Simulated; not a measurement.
## Nudged elastic band run: Cl3H4NZr

Input:

```yaml
crystal:
  periodic: [false, false, false]
  atoms:
    - { symbol: Zr, position_ang: [-0.219789, 0.387812, -0.031303] }
    - { symbol: "N", position_ang: [-0.080268, 0.156967, 1.941979] }
    - { symbol: H, position_ang: [-0.827241, -0.167536, 2.556253] }
    - { symbol: H, position_ang: [0.734786, 0.392102, 2.508416] }
    - { symbol: Cl, position_ang: [1.96972, 0.556291, -0.846561] }
    - { symbol: Cl, position_ang: [-1.415362, 2.365519, -0.458707] }
    - { symbol: Cl, position_ang: [-1.460705, -1.423855, -0.855611] }
    - { symbol: H, position_ang: [1.88373, -2.918656, 1.833437] }
    - { symbol: H, position_ang: [1.396728, -2.353944, 1.987298] }
basis:
  gaussian: { orbitals: def2-SVP }
hamiltonian:
  xc: pbe0
neb:
  order_check: false
  images: 7
  f_tol: 0.05
  max_iterations: 60
  final_atoms:
    - { symbol: Zr, position_ang: [0.47269534, -0.11655115, -0.05038713] }
    - { symbol: "N", position_ang: [-0.15115006, -0.58862825, 2.20814749] }
    - { symbol: H, position_ang: [-1.14711772, -0.44592286, 2.38751451] }
    - { symbol: H, position_ang: [0.36184676, 0.00491555, 2.86169556] }
    - { symbol: Cl, position_ang: [1.72128374, 0.11533902, -2.02393254] }
    - { symbol: Cl, position_ang: [-0.17091047, 2.08542894, 0.52388792] }
    - { symbol: Cl, position_ang: [-1.1386906, -1.77560837, -0.54521044] }
    - { symbol: H, position_ang: [1.96897233, -0.72853114, 0.81932924] }
    - { symbol: H, position_ang: [0.0646697, -1.55574174, 2.45415638] }
  initial_path:
    images:
      - { positions_ang: [[-0.219789, 0.387812, -0.031303], [-0.080268, 0.156967, 1.941979], [-0.827241, -0.167536, 2.556253], [0.734786, 0.392102, 2.508416], [1.96972, 0.556291, -0.846561], [-1.415362, 2.365519, -0.458707], [-1.460705, -1.423855, -0.855611], [1.88373, -2.918656, 1.833437], [1.396728, -2.353944, 1.987298]] }
      - { positions_ang: [[-0.16893349, 0.29973285, -0.01921296], [-0.05268668, 0.10311151, 2.1002121], [-0.82992876, -0.21240025, 2.69481795], [0.78042178, 0.34187195, 2.65591737], [2.06339331, 0.43241705, -0.851112], [-1.36456037, 2.30512647, -0.52513887], [-1.40163237, -1.56435867, -0.86049979], [1.69098688, -2.61269871, 1.52794716], [1.26453871, -2.0981022, 1.91227003]] }
      - { positions_ang: [[-0.11807799, 0.21165369, -0.00712291], [-0.02510537, 0.04925603, 2.25844519], [-0.83261652, -0.2572645, 2.83338289], [0.82605756, 0.2916419, 2.80341874], [2.15706662, 0.30854311, -0.85566299], [-1.31375873, 2.24473394, -0.59157073], [-1.34255974, -1.70486233, -0.86538858], [1.49824376, -2.30674142, 1.22245732], [1.13234941, -1.84226041, 1.83724206]] }
      - { positions_ang: [[-0.06722248, 0.12357454, 0.00496713], [0.00247595, -0.00459946, 2.41667829], [-0.83530429, -0.30212875, 2.97194784], [0.87169335, 0.24141185, 2.95092012], [2.25073992, 0.18466916, -0.86021399], [-1.2629571, 2.1843414, -0.6580026], [-1.28348711, -1.845366, -0.87027737], [1.30550064, -2.00078413, 0.91696749], [1.00016012, -1.58641861, 1.76221409]] }
      - { positions_ang: [[-0.01636698, 0.03549539, 0.01705718], [0.03005727, -0.05845495, 2.57491138], [-0.83799205, -0.34699301, 3.11051278], [0.91732913, 0.1911818, 3.09842149], [2.34441323, 0.06079522, -0.86476498], [-1.21215547, 2.12394887, -0.72443447], [-1.22441448, -1.98586967, -0.87516616], [1.11275752, -1.69482684, 0.61147765], [0.86797083, -1.33057682, 1.68718613]] }
      - { positions_ang: [[0.1058986, -0.00251625, 0.0001961], [-0.01524456, -0.19099827, 2.48322041], [-0.91527347, -0.37172547, 2.92976321], [0.77845854, 0.14461524, 3.03924001], [2.18863086, 0.07443117, -1.15455687], [-0.95184422, 2.11431889, -0.41235387], [-1.20298351, -1.93330434, -0.79267723], [1.32681122, -1.45325291, 0.66344055], [0.66714555, -1.38686805, 1.87892869]] }
      - { positions_ang: [[0.22816418, -0.04052788, -0.01666498], [-0.0605464, -0.3235416, 2.39152944], [-0.99255489, -0.39645793, 2.74901365], [0.63958794, 0.09804868, 2.98005853], [2.03284849, 0.08806712, -1.44434876], [-0.69153297, 2.10468891, -0.10027327], [-1.18155254, -1.88073902, -0.7101883], [1.54086492, -1.21167899, 0.71540345], [0.46632026, -1.44315928, 2.07067125]] }
      - { positions_ang: [[0.35042976, -0.07853952, -0.03352606], [-0.10584823, -0.45608493, 2.29983847], [-1.0698363, -0.4211904, 2.56826408], [0.50071735, 0.05148212, 2.92087705], [1.87706611, 0.10170307, -1.73414065], [-0.43122172, 2.09505892, 0.21180732], [-1.16012157, -1.82817369, -0.62769937], [1.75491863, -0.97010507, 0.76736634], [0.26549498, -1.49945051, 2.26241382]] }
      - { positions_ang: [[0.47269534, -0.11655115, -0.05038713], [-0.15115006, -0.58862825, 2.20814749], [-1.14711772, -0.44592286, 2.38751451], [0.36184676, 0.00491555, 2.86169556], [1.72128374, 0.11533902, -2.02393254], [-0.17091047, 2.08542894, 0.52388792], [-1.1386906, -1.77560837, -0.54521044], [1.96897233, -0.72853114, 0.81932924], [0.0646697, -1.55574174, 2.45415638]] }
```

Command:

```bash
$ dft run input.yaml --threads 4 --pin off --max-ram 5120MiB --backend cpu --events-out ev --progress --plain --runs-dir out
```

Output, in part (warnings, iteration lines, the closing report on the highest movable image, with atoms numbered from 0):

```
NEB end point (image 0): max|allowed force component| = 1.930e-2 eV/Å (the criterion of neb.relax_end_points is 1.000e-2)
NEB end point (image 8): max|allowed force component| = 2.499e-2 eV/Å (the criterion of neb.relax_end_points is 1.000e-2)
NEB iter   1: max|band force component| = 4.135e0 eV/Å  barrier→ = 3.4448 eV  barrier← = 3.6187 eV  Δτ_max = 0.2000 Å  (259 SCF iters)
NEB iter   2: max|band force component| = 2.650e0 eV/Å  barrier→ = 1.6806 eV  barrier← = 1.8546 eV  Δτ_max = 0.2000 Å  (223 SCF iters)
NEB iter   3: max|band force component| = 2.971e0 eV/Å  barrier→ = 1.1538 eV  barrier← = 1.3278 eV  Δτ_max = 0.1025 Å  (219 SCF iters)
NEB iter   4: max|band force component| = 8.751e-1 eV/Å  barrier→ = 0.9708 eV  barrier← = 1.1447 eV  Δτ_max = 0.2000 Å  (219 SCF iters)
NEB iter   5: max|band force component| = 8.736e-1 eV/Å  barrier→ = 0.8543 eV  barrier← = 1.0283 eV  Δτ_max = 0.1013 Å  (220 SCF iters)
NEB iter   6: max|band force component| = 1.107e0 eV/Å  barrier→ = 0.7132 eV  barrier← = 0.8871 eV  Δτ_max = 0.0502 Å  (221 SCF iters)
NEB iter   7: max|band force component| = 6.131e-1 eV/Å  barrier→ = 0.6605 eV  barrier← = 0.8344 eV  CI = image 4  Δτ_max = 0.1007 Å  (224 SCF iters)
NEB iter   8: max|band force component| = 1.020e0 eV/Å  barrier→ = 0.8119 eV  barrier← = 0.9859 eV  CI = image 4  Δτ_max = 0.0503 Å  (213 SCF iters)
NEB iter   9: max|band force component| = 6.474e-1 eV/Å  barrier→ = 0.8841 eV  barrier← = 1.0581 eV  CI = image 4  Δτ_max = 0.1013 Å  (219 SCF iters)
NEB iter  10: max|band force component| = 4.356e-1 eV/Å  barrier→ = 1.0002 eV  barrier← = 1.1741 eV  CI = image 4  Δτ_max = 0.1009 Å  (219 SCF iters)
NEB iter  11: max|band force component| = 2.851e-1 eV/Å  barrier→ = 1.0174 eV  barrier← = 1.1914 eV  CI = image 4  Δτ_max = 0.0538 Å  (215 SCF iters)
NEB iter  12: max|band force component| = 1.764e-1 eV/Å  barrier→ = 1.0164 eV  barrier← = 1.1903 eV  CI = image 4  Δτ_max = 0.0458 Å  (221 SCF iters)
NEB iter  13: max|band force component| = 4.780e-1 eV/Å  barrier→ = 1.0134 eV  barrier← = 1.1874 eV  CI = image 4  Δτ_max = 0.0227 Å  (220 SCF iters)
NEB iter  14: max|band force component| = 5.878e-2 eV/Å  barrier→ = 1.0129 eV  barrier← = 1.1868 eV  CI = image 4  Δτ_max = 0.0153 Å  (211 SCF iters)
NEB iter  15: max|band force component| = 4.412e-2 eV/Å  barrier→ = 1.0126 eV  barrier← = 1.1865 eV  CI = image 4  Δτ_max = 0.0000 Å  (387 SCF iters)
Total energy: -40382.27672652 eV, -1484.0212976094 hartree
Atom 0 at     0.165319    -0.204824     0.085030 Å, force     0.010518     0.001333    -0.013788 eV/Å
Atom 1 at     0.066498    -0.197444     2.244761 Å, force     0.031317    -0.000675     0.007311 eV/Å
Atom 2 at    -0.842755    -0.252142     2.704651 Å, force    -0.003500     0.003639     0.002597 eV/Å
Atom 3 at     0.729797     0.273425     2.858415 Å, force    -0.011048     0.010389     0.005998 eV/Å
Atom 4 at     2.141354     0.219442    -1.100956 Å, force    -0.003049     0.003464     0.003341 eV/Å
Atom 5 at    -0.950926     1.869702    -0.167107 Å, force    -0.003500    -0.001842     0.001326 eV/Å
Atom 6 at    -1.318179    -1.791553    -0.768989 Å, force    -0.003262    -0.004165    -0.002847 eV/Å
Atom 7 at     1.256627    -1.678729     0.995610 Å, force     0.007489    -0.007306    -0.014602 eV/Å
Atom 8 at     0.733864    -1.243177     1.783787 Å, force    -0.024965    -0.004837     0.010664 eV/Å
Dipole moment:    -0.010346    -0.090989     0.848620 e Å
```

It converged. A vibrational analysis at the climbing image gives one clearly imaginary mode, 1268i cm⁻¹: a first-order saddle point. The orbitals stay closed-shell, which can raise the energy where a bond breaks towards radicals; this wasn't checked here.

Final band (atoms are numbered from 1 in the order of the input):

```json
{"image": "0", "path coordinate (Å)": "0.00", "energy (eV)": "0.00", "H8–H9 (Å)": "0.76", "Zr1–H8 (Å)": "4.34", "N2–H9 (Å)": "2.91"}
{"image": "1", "path coordinate (Å)": "0.80", "energy (eV)": "0.01", "H8–H9 (Å)": "0.76", "Zr1–H8 (Å)": "3.81", "N2–H9 (Å)": "2.99"}
{"image": "2", "path coordinate (Å)": "1.61", "energy (eV)": "0.05", "H8–H9 (Å)": "0.76", "Zr1–H8 (Å)": "3.08", "N2–H9 (Å)": "2.65"}
{"image": "3", "path coordinate (Å)": "2.41", "energy (eV)": "0.23", "H8–H9 (Å)": "0.78", "Zr1–H8 (Å)": "2.44", "N2–H9 (Å)": "2.09"}
{"image": "4", "path coordinate (Å)": "3.22", "energy (eV)": "1.01", "H8–H9 (Å)": "1.04", "Zr1–H8 (Å)": "2.05", "N2–H9 (Å)": "1.32"}
{"image": "5", "path coordinate (Å)": "3.93", "energy (eV)": "0.31", "H8–H9 (Å)": "1.73", "Zr1–H8 (Å)": "1.89", "N2–H9 (Å)": "1.03"}
{"image": "6", "path coordinate (Å)": "4.64", "energy (eV)": "0.01", "H8–H9 (Å)": "2.22", "Zr1–H8 (Å)": "1.85", "N2–H9 (Å)": "1.02"}
{"image": "7", "path coordinate (Å)": "5.36", "energy (eV)": "-0.12", "H8–H9 (Å)": "2.48", "Zr1–H8 (Å)": "1.84", "N2–H9 (Å)": "1.02"}
{"image": "8", "path coordinate (Å)": "6.07", "energy (eV)": "-0.17", "H8–H9 (Å)": "2.64", "Zr1–H8 (Å)": "1.84", "N2–H9 (Å)": "1.02"}
```

Time of the run: 3.8 min on 4 threads of Arm Neoverse V2, with other jobs on the host, peak memory 0.31 GiB.
